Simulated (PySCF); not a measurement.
These are PySCF with PBE-D3(BJ)/def2-TZVP // B3LYP-D3(BJ)/def2-SVP values and carry that method's errors. Isolated molecules, 0 K electronic values unless said otherwise. One relaxed conformer stands for a flexible species; it need not be the lowest. Excitations are Tamm–Dancoff values on a coarser integration grid. The basis has no diffuse functions, so Rydberg states are missing or too high.

Reference species (SMILES): `[CH2](C)[Sn]([CH2]C)([CH2]C)[CH2]C` (neutral, multiplicity 1).

* **T1 excitation (TDA)**: 5.42 eV
* **LUMO**: -0.30 eV

Changed species: `C[CH2][SnH]([CH2]C)[CH2]C` (1 of 4 C2H5 replaced by H; the reference has 0 of 4 C2H5 replaced by H).

Question: Give the shifts of the T1 excitation (TDA) and LUMO.

Answer: the T1 excitation (TDA) goes up by 0.21 eV, to 5.63 eV; the LUMO rises by 0.12 eV, to -0.18 eV.
